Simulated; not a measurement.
The rutherfordium ion Rf5+, configuration [Rn] 5f13 (the NIST ground configuration).

Calculated with a radial shooting solver on a logarithmic mesh with Libxc functionals: Dirac Kohn-Sham, LDA (Slater exchange, Perdew-Zunger correlation), spin-unpolarised, spherical densities, point nucleus; open shells fill j = l - 1/2 first.

Energy parts (hartree):
part                        energy
total                  -38754.9125
kinetic                 51987.2829
electron-nucleus      -104092.3489
Hartree                 13935.9787
exchange-correlation     -585.8252

Orbitals (lengths in bohr, moments of r in powers of bohr; <r^-3> diverges for s and p1/2):
orbital,occ.,eigenvalue (hartree),<r^-3>,<r^4>
1s1/2,2,-5796.491,-,9.774e-08
2s1/2,2,-1138.974,-,0.00001237
2p1/2,2,-1101.712,-,6.787e-06
2p3/2,4,-837.0154,55660,0.00001647
3s1/2,2,-299.8565,-,0.0004418
3p1/2,2,-283.1043,-,0.0003663
3p3/2,4,-220.1762,14590,0.0006955
3d3/2,4,-195.3304,2630,0.0004258
3d5/2,6,-183.6709,1863,0.0005054
4s1/2,2,-83.26076,-,0.008491
4p1/2,2,-75.49526,-,0.008396
4p3/2,4,-58.10223,4114,0.01473
4d3/2,4,-46.31371,715.2,0.01441
4d5/2,6,-43.31413,490.2,0.01663
4f5/2,6,-27.76970,129.6,0.01471
4f7/2,8,-26.91704,119.0,0.01573
5s1/2,2,-21.40708,-,0.1321
5p1/2,2,-18.13482,-,0.1502
5p3/2,4,-13.43703,1103,0.2674
5d3/2,4,-8.76723,167.4,0.3900
5d5/2,6,-8.08145,112.2,0.4584
6s1/2,2,-4.92424,-,2.791
6p1/2,2,-3.88182,-,4.042
6p3/2,4,-3.04696,186.8,7.860
5f5/2,6,-2.81992,18.42,1.644
5f7/2,7,-2.70403,16.48,1.837
6d3/2,0,-1.86746,18.97,21.25
6d5/2,0,-1.79056,12.64,24.69
7s1/2,0,-1.73389,-,56.14

The highest occupied level is 5f7/2 at -73.580 eV. For comparison, the ionisation energy in NIST's Atomic Spectra Database is 77 eV (theoretical). In exact Kohn-Sham theory the highest level is minus the ionisation energy, but local and semilocal functionals leave it too shallow, through self-interaction and a potential that decays too fast; potentials with the right tail come closer.

Beside tabulated values, note that spin-unpolarised runs miss the spin-polarisation part of the exchange energy of open shells.

The calculation behind this took 0.26 s of wall time on one thread (processor not recorded).
